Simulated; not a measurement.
A set of 12 reactions (redistribution), with CCSD(T)/CBS values in kJ/mol:

```
                                                                                               reaction     ΔE
        `[CH3][Al]1[CH2]C[SiH2]1` + `B[CH2][SnH2][Cl]` → `[Cl][Al]1[CH2]C[SiH2]1` + `B[CH2][SnH2][CH3]`  -66.7
                                     `[BH2][InH][F]` + `O=C[SiH](O)O` → `[OH][InH][F]` + `B[SiH](O)C=O`   98.9
                        `[SiH3][Al]1[CH2][SiH2]1` + `FB(F)Cl` → `[Cl][Al]1[CH2][SiH2]1` + `FB(F)[SiH3]`  -50.4
                                           `C[SiH2]O` + `BO[Si](C)(O)O` → `C[SiH](O)O[Si](C)(O)O` + BH₃    5.5
                             `O[SiH](O)F` + `C[SiH](O)O[SiH2]O` → `C[Si@H](O)O[Si@@H](O)F` + `O[SiH2]O`   -4.5
                       `[O]1[SiH2][GeH2]1` + `C[N](C)[InH][OH]` → `O[SiH]1[O][GeH2]1` + `C[N](C)[InH2]`  -73.4
                          `NB(O[SiH3])O[SiH3]` + `N=C([SiH3])S` → `NB(S)O[SiH3]` + `N=C([SiH3])O[SiH3]`   50.8
                                      `CO[Si](C)(N)Cl` + `CC(C)[Si]O` → `CO[Si](C)(N)O` + `CC(C)[Si]Cl`   -0.1
                  `CC(=O)[O][SnH3]` + `O[SiH2][SiH2][GeH3]` → `O[SiH2][SiH2][SnH3]` + `CC(=O)[O][GeH3]`    3.3
                      `C[SiH](Cl)I` + `O=C=[N][Al]([Cl])[Cl]` → `C[SiH](Cl)N=C=O` + `[Cl][Al]([Cl])[I]`  -19.7
`[CH3][AlH][NH][SiH2]C` + `F[SiH]([SiH3])[SiH2]Cl` → `C[SiH2][SiH](F)[SiH3]` + `[CH3][AlH][NH][SiH2]Cl`  -16.9
      `[AlH2][SiH2][SiH3]` + `[F][GeH]([Cl])[O][SiH3]` → `[AlH2][SiH]([SiH3])O[SiH3]` + `[F][GeH2][Cl]`  -21.2
```

Gas-phase electronic energies from the program, PBE0-D4/def2-TZVP geometries. CBS: MP2 limit from def2 TZ/QZ plus the TZ coupled-cluster correction, frozen cores. This one scheme is used for every species. Functionals use def2-TZVPP. B3LYP here is the variant with VWN-RPA as its local correlation; programs differ in this. Elements past krypton have def2 core potentials. For Ge, I, In, Sn outer-core shells are correlated without core-valence functions, which leaves a few kJ/mol of doubt a bond. Scalar relativity is left out up to krypton. Each species was taken in one conformer, which may not be the lowest. Close contacts that the SMILES don't draw, and that count in the energies: Sn···O 2.65 Å in `CC(=O)[O][SnH3]`.

Q: Give the mean, mean absolute and largest difference (level minus CCSD(T)/CBS, kJ/mol) for: PBE-D4, r2SCAN-D4, PBE0-D4, ωB97M-V, r2SCAN, PBE0, B3LYP, SCS-MP2/def2-TZVPP, CCSD/def2-TZVPP, CCSD(T)/def2-TZVPP, HF/def2-QZVPP, MP2/def2-QZVPP, SCS-MP2/def2-QZVPP, HF/CBS(def2). (Estimate.)

A: Computed: 
```json
{"level": "PBE-D4", "mean": "0.4", "mean absolute": "5.9", "largest": "-16.8"}
{"level": "r2SCAN-D4", "mean": "0.0", "mean absolute": "3.4", "largest": "-9.5"}
{"level": "PBE0-D4", "mean": "0.0", "mean absolute": "4.1", "largest": "11.3"}
{"level": "ωB97M-V", "mean": "-0.5", "mean absolute": "3.3", "largest": "-11.1"}
{"level": "r2SCAN", "mean": "0.3", "mean absolute": "3.7", "largest": "-9.5"}
{"level": "PBE0", "mean": "0.6", "mean absolute": "4.6", "largest": "13.5"}
{"level": "B3LYP", "mean": "0.4", "mean absolute": "3.2", "largest": "12.0"}
{"level": "SCS-MP2/def2-TZVPP", "mean": "-0.2", "mean absolute": "2.4", "largest": "7.5"}
{"level": "CCSD/def2-TZVPP", "mean": "-0.3", "mean absolute": "2.8", "largest": "8.5"}
{"level": "CCSD(T)/def2-TZVPP", "mean": "-0.3", "mean absolute": "2.8", "largest": "-6.4"}
{"level": "HF/def2-QZVPP", "mean": "-0.7", "mean absolute": "6.8", "largest": "16.2"}
{"level": "MP2/def2-QZVPP", "mean": "-0.3", "mean absolute": "1.9", "largest": "6.0"}
{"level": "SCS-MP2/def2-QZVPP", "mean": "-0.1", "mean absolute": "1.6", "largest": "5.0"}
{"level": "HF/CBS(def2)", "mean": "-0.7", "mean absolute": "6.8", "largest": "16.2"}
```

The largest T1 diagnostic in the set is 0.017, for `[OH][InH][F]` (customary mark 0.02).

CCSD(T)/CBS is a level of theory with its own doubt, and the functionals carry their triple-zeta basis error, so these figures describe this set and don't rank the functionals.

Wall-clock times of runs on species here (4 to 18 atoms): PBE-D4/def2-TZVPP single point (48 runs), 0.65 to 8.5 s each on 2 to 4 threads, plus one NVIDIA H100 GPU for 9 of the runs; r2SCAN-D4/def2-TZVPP single point (48 runs), 0.9 to 10 s each on 2 to 4 threads, plus one NVIDIA H100 GPU for 9 of the runs; B97M-V/def2-TZVPP single point (31 runs), 1.1 to 19 s each on 2 to 4 threads, plus one NVIDIA H100 GPU for 2 of the runs; wB97M-V/def2-TZVPP single point (48 runs), 1.5 to 23 s each on 2 to 4 threads, plus one NVIDIA H100 GPU for 9 of the runs; PBE0-D4/def2-TZVP relaxation (48 runs), 2 s to 5.7 min each on 2 to 4 threads, plus one NVIDIA H100 GPU for 10 of the runs; PBE0-D4/def2-TZVP vibrational analysis (30 runs), 3.5 s to 4.2 min each on 2 to 4 threads, plus one NVIDIA H100 GPU for 2 of the runs. They ran on various AMD EPYC, Arm Neoverse and Intel Xeon processors (where recorded). Some hosts and some GPUs were shared, so the times are rough. The program was a development build.
